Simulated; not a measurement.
**Abstraction of H: C2H6GeSi + CTeF3 → C2H5GeSi + TeH(CF3)**

Species: C2H6GeSi `[SiH3]C#[C][GeH3]`, singlet; CTeF3 `FC(F)(F)[Te]`, doublet; C2H5GeSi `[SiH2]C#[C][GeH3]`, doublet; TeH(CF3), singlet. A radical takes H: the energy is the difference in strength between the Si–H bond broken and the Te–H bond made.

Shapes, held fixed at every level: PBE0-D4/def2-TZVP. Programs: an electronic-structure code. Electronic energies: no zero-point or thermal term.

```json
{"level": "HF/def2-TZVPP", "kind": "Hartree–Fock", "ΔE (kJ/mol)": "+105.0", "core time (sum over the molecules)": "–"}
{"level": "PBE-D4/def2-TZVPP", "kind": "GGA", "ΔE (kJ/mol)": "+64.1", "core time (sum over the molecules)": "35 s"}
{"level": "r2SCAN-D4/def2-TZVPP", "kind": "meta-GGA", "ΔE (kJ/mol)": "+70.1", "core time (sum over the molecules)": "94 s"}
{"level": "B3LYP-D4/def2-TZVPP", "kind": "global hybrid", "ΔE (kJ/mol)": "+80.7", "core time (sum over the molecules)": "68 s"}
{"level": "r2SCAN0-D4/def2-TZVPP", "kind": "global hybrid", "ΔE (kJ/mol)": "+77.2", "core time (sum over the molecules)": "90 s"}
{"level": "wB97M-V/def2-TZVPP", "kind": "range-separated hybrid", "ΔE (kJ/mol)": "+94.8", "core time (sum over the molecules)": "3.2 min"}
{"level": "wB97X-V/def2-TZVPP", "kind": "range-separated hybrid", "ΔE (kJ/mol)": "+90.1", "core time (sum over the molecules)": "2.2 min"}
{"level": "B2PLYP/def2-TZVPP", "kind": "double hybrid", "ΔE (kJ/mol)": "+86.5", "core time (sum over the molecules)": "83 s"}
```

B2PLYP/def2-TZVPP gives ΔE = +86.5 kJ/mol; the levels span +64.1 to +105.0. The median of the levels is +83.6. No measured value is set beside it here. Spin contamination: C2H5GeSi (⟨S²⟩ up to 0.87). Open shells run unrestricted. For atoms past krypton def2 sets carry core potentials with scalar relativity. Relativity is left out for Ge. Outer-core shells of Ge, Te are correlated, in sets that cover them unevenly. Core time is wall time times threads, on shared x86 and Arm servers, and rough.

Time and hardware: 34 timed runs behind this (inputs of 5 to 10 atoms) needed 0.8 s to 3.2 min of wall time each (median 4.1 s), on 4 threads of AMD EPYC 9R45 or Intel Xeon Platinum 8488C (where recorded). Of these: PBE-D4/def2-TZVPP single point (4 runs, 5 to 10 atoms), 0.8 to 3 s each; B3LYP-D4/def2-TZVPP single point (4 runs, 5 to 10 atoms), 1.4 to 4.6 s each; wB97X-V/def2-TZVPP single point (4 runs, 5 to 10 atoms), 2.2 to 14 s each; PBE0-D4/def2-TZVP vibrational analysis (2 runs, 5 to 6 atoms), 35 to 52 s each. Each time covers all that its run computed. Some hosts were shared, and the program was a development build.
